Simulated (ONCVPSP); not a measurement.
**Plane-wave convergence, ONCV potential for americium**

| Property | Result |
| --- | --- |
| Element | americium |
| Generator | ONCVPSP 4.0.1 |
| Type | optimised norm-conserving Vanderbilt (ONCV) |
| Functional | PBE |
| Relativity | non-relativistic |
| Frozen core | [Xe] 4f14 5d10 |
| Valence charge | 17 |
| Reference configuration | 5f6 6s2 6p6 6d1 7s2 |
| Partial waves | 6s+7s: rc 2.30 bohr, ncon 4, nbas 8, qcut 5.2 1/bohr, 2 projectors; 6p: rc 2.60 bohr, ncon 4, nbas 8, qcut 6.3 1/bohr, 2 projectors, debl 1.3 Ha; 6d: rc 3.25 bohr, ncon 5, nbas 9, qcut 4.3 1/bohr, 1 projector; 5f: rc 1.35 bohr, ncon 5, nbas 9, qcut 14.6 1/bohr, 2 projectors, debl 0.3 Ha |
| Local potential | polynomial inside 1.20 bohr (lpopt 5, dvloc0 0 Ha) |
| Core correction | Teter function, fcfact 4.75, rcfact 1.55 |

In the f channel the program set the typed energies aside and used -0.501, 0.250 Ha.

Problem. For each optimised wave give the share of its norm inside rc, the residual kinetic energy above qcut (Ha) and the cutoffs (Ha) for errors of 10, 1, 0.1 and 0.01 mHa per electron.

Solution.

```json
{"wave": "6s", "norm inside rc": "0.908", "residual KE": "6.0e-06", "10 mHa": "7.7", "1 mHa": "10.0", "0.1 mHa": "11.6", "0.01 mHa": "13.9"}
{"wave": "7s", "norm inside rc": "0.047", "residual KE": "3.7e-06", "10 mHa": "5.9", "1 mHa": "8.8", "0.1 mHa": "11.0", "0.01 mHa": "13.0"}
{"wave": "6p", "norm inside rc": "0.900", "residual KE": "1.6e-08", "10 mHa": "6.2", "1 mHa": "10.6", "0.1 mHa": "13.2", "0.01 mHa": "15.3"}
{"wave": "p projector 2", "norm inside rc": "0.076", "residual KE": "3.9e-08", "10 mHa": "3.6", "1 mHa": "10.0", "0.1 mHa": "13.2", "0.01 mHa": "15.6"}
{"wave": "6d", "norm inside rc": "0.694", "residual KE": "4.8e-07", "10 mHa": "4.2", "1 mHa": "5.7", "0.1 mHa": "7.0", "0.01 mHa": "8.1"}
{"wave": "5f", "norm inside rc": "0.719", "residual KE": "1.3e-08", "10 mHa": "56.8", "1 mHa": "68.9", "0.1 mHa": "79.3", "0.01 mHa": "88.0"}
{"wave": "f projector 2", "norm inside rc": "0.012", "residual KE": "4.4e-10", "10 mHa": "31.6", "1 mHa": "48.4", "0.1 mHa": "62.5", "0.01 mHa": "74.5"}
```

The occupied waves need 69 Ha and 79 Ha for 1 and 0.1 mHa. Note: ghosts flagged at negative energy: s at -288.2 eV, p at -45.5 eV; GHOST(+) flagged for d at 6.6 eV. A true bound ghost makes a file unfit for plane-wave use. 4 of 4 tests not solved or not reliable.

Run time: the ONCVPSP run behind this took 6.4 s (wall time) on one thread (processor not recorded).
